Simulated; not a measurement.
Gas-phase electronic energies from the program, PBE0-D4/def2-TZVP geometries. CCSD(T)/CBS is the MP2 limit (def2-TZVPP, def2-QZVPP) plus CCSD(T) − MP2 in def2-TZVPP, frozen cores. Functionals use def2-TZVPP. B3LYP here is the variant with VWN-RPA as its local correlation; programs differ in this. One conformer a species, not always the lowest.

Consider the ligand exchange at the Si–C bond: `O[SiH](O)C[SiH](O)F` + `O[SiH](S)Cl` → `O[SiH](O)S[SiH](O)Cl` + `C[SiH](O)F`.

| level | ΔE (kJ/mol) | difference from CCSD(T)/CBS |
| --- | --- | --- |
| PBE-D4 | -42.5 | -1.0 |
| PBE0-D4 | -42.6 | -1.1 |
| ωB97X-V | -38.1 | 3.4 |
| ωB97M-V | -37.3 | 4.2 |
| B2PLYP | -41.3 | 0.2 |
| PBE | -42.2 | -0.7 |
| r2SCAN | -42.6 | -1.1 |
| B3LYP | -41.3 | 0.2 |
| MP2/def2-TZVPP | -42.3 | -0.8 |
| SCS-MP2/def2-TZVPP | -41.3 | 0.2 |
| CCSD/def2-TZVPP | -36.7 | 4.8 |
| CCSD(T)/def2-TZVPP | -37.1 | 4.4 |
| HF/def2-QZVPP | -46.7 | -5.2 |
| MP2/def2-QZVPP | -45.2 | -3.7 |
| HF/CBS(def2) | -46.9 | -5.4 |
| MP2/CBS(def2) | -46.7 | -5.2 |
| CCSD(T)/CBS | -41.5 | 0 |

Largest T1 diagnostic among the species: 0.012.

In def2-TZVPP, CCSD(T) changes the Hartree–Fock value by +8.6 kJ/mol (the triples alone add −0.4 kJ/mol) and MP2 changes it by +3.3 kJ/mol.

CCSD(T)/CBS has its own doubt, a few kJ/mol and more with outer-core shells, so smaller differences from it don't rank the levels.

Wall-clock times of runs on species here (7 to 14 atoms): PBE-D4/def2-TZVPP single point (4 runs), 2.5 to 14 s each on 2 threads, plus one NVIDIA H100 GPU for 2 of the runs; PBE0-D4/def2-TZVP vibrational analysis (2 runs), 1.8 min each on 2 threads. They ran on AMD EPYC 7R13 or Arm Neoverse V1 (where recorded). Some hosts and some GPUs were shared, so the times are rough. The program was a development build.
